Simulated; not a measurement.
Values are calculated unless marked as measured or tabulated.
Isoelectronic series with 24 electrons, all held in the configuration [Ar] 3d5 4s1, which need not be the ground one along the series. Level of theory: scalar-relativistic Kohn-Sham, PBE, spin-polarised, spherical densities, finite nucleus; open shells are filled with parallel spins first (spin-orbit coupling, left out, can overturn this in heavy ions); Fermi nuclear charge, rms radius of each element as measured or else 0.836 A^(1/3) + 0.57 fm (a radial shooting solver on a logarithmic mesh with Libxc functionals). Total energies (hartree) and mean radii <r> (bohr):

| ion | E (hartree) | 3d up | 4s up |
|---|---|---|---|
| Cr | -1050.72524 | 1.474 | 3.325 |
| Ge8+ | -2072.93129 | 0.5893 | 1.377 |
| Zr16+ | -3469.37042 | 0.3972 | 0.9132 |
| Cd24+ | -5251.98435 | 0.3018 | 0.6860 |
| Ba32+ | -7438.0621 | 0.2437 | 0.5481 |
| Gd40+ | -10050.4068 | 0.2044 | 0.4546 |
| Hf48+ | -13118.8147 | 0.1758 | 0.3864 |
| Hg56+ | -16682.2664 | 0.1542 | 0.3340 |
| Ra64+ | -20791.9640 | 0.1371 | 0.2923 |
| Cm72+ | -25518.3385 | 0.1232 | 0.2578 |

3d up drops below 4s up between Cr and Ge8+.

Time and hardware: 10 timed runs behind this took 0.14 to 0.18 s of wall time each (median 0.15 s), on one thread (processor not recorded).
